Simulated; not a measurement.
The flerovium ion Fl0.6+, configuration [Rn] 5f14 6d(3/2: 4, 5/2: 5.4) 7s2 7p2 (fractional occupations, a model configuration). Method: Dirac Kohn-Sham, PBE, spin-unpolarised, spherical densities, finite nucleus; open shells fill j = l - 1/2 first; Fermi nuclear charge, rms radius 6.1 fm (estimated from 0.836 A^(1/3) + 0.57 fm); computed with a radial shooting solver on a logarithmic mesh with Libxc functionals.

Unscreened Slater integrals over Kohn-Sham orbitals (cm^-1). Large and small components are both included. Empty in this configuration: 7p3/2.

integral,value
"F0(7p1/2,7p1/2)",75744
"F0(7p1/2,7s1/2)",82507
"G1(7p1/2,7s1/2)",54533
"F0(7p1/2,6d5/2)",89641
"G3(7p1/2,6d5/2)",20425
"F0(7p1/2,6d3/2)",90894
"G1(7p1/2,6d3/2)",24032
"F0(7p1/2,7p3/2)",62143
"G2(7p1/2,7p3/2)",26982
"F0(7s1/2,7s1/2)",91904
"F0(7s1/2,6d5/2)",103180
"G2(7s1/2,6d5/2)",37047
"F0(7s1/2,6d3/2)",105200
"G2(7s1/2,6d3/2)",32473
"F0(7s1/2,7p3/2)",65266
"G1(7s1/2,7p3/2)",25871
"F0(6d5/2,6d5/2)",124970
"F2(6d5/2,6d5/2)",66513
"F4(6d5/2,6d5/2)",44689
"F0(6d5/2,6d3/2)",129270
"F2(6d5/2,6d3/2)",68650
"G2(6d5/2,6d3/2)",68210
"G4(6d5/2,6d3/2)",45937
"F0(6d5/2,7p3/2)",68060
"F2(6d5/2,7p3/2)",20985
"G1(6d5/2,7p3/2)",8739.3
"G3(6d5/2,7p3/2)",6990.9
"F0(6d3/2,6d3/2)",134130
"F2(6d3/2,6d3/2)",71645
"F0(6d3/2,7p3/2)",68563
"F2(6d3/2,7p3/2)",19434
"G1(6d3/2,7p3/2)",6470.0
"G3(6d3/2,7p3/2)",5549.9
"F0(7p3/2,7p3/2)",54595
"F2(7p3/2,7p3/2)",29191

The run behind this took 0.21 s of wall time on one thread (processor not recorded).
